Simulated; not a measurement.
The gradient vanishes at this geometry of H6O2Si2, reached from a distorted start meant as HOSiH2SiH2OH. One H has moved from O to Si and the Si–Si bond is broken, leaving a complex of silanone (H2Si=O) with silanol (H3SiOH).

```xyz
10

O      1.1103     0.3703     1.4077
Si     1.4621    -0.6041     0.2571
Si    -1.2979     0.2417    -0.3843
O     -0.8769     1.6522     0.2824
H     -0.0128    -0.5169    -0.8405
H      1.3499    -2.0685     0.3924
H      2.3512    -0.2458    -0.8647
H     -1.9436    -0.7544     0.4855
H     -2.0195     0.4455    -1.6477
H     -0.1229     1.4800     0.9120
```
Charge 0, spin multiplicity 1.

Problem. A frequency calculation with frozen-core MP2/def2-TZVP, restricted follows. What does it show?

Solution. Minimum. Vibrational wavenumbers (cm⁻¹): 63, 120, 207, 284, 352, 537 (the lowest ones). Another start of this set ends 100.8 kJ/mol lower at this level (the intended structure, SMILES O[SiH2][SiH2]O; C1).
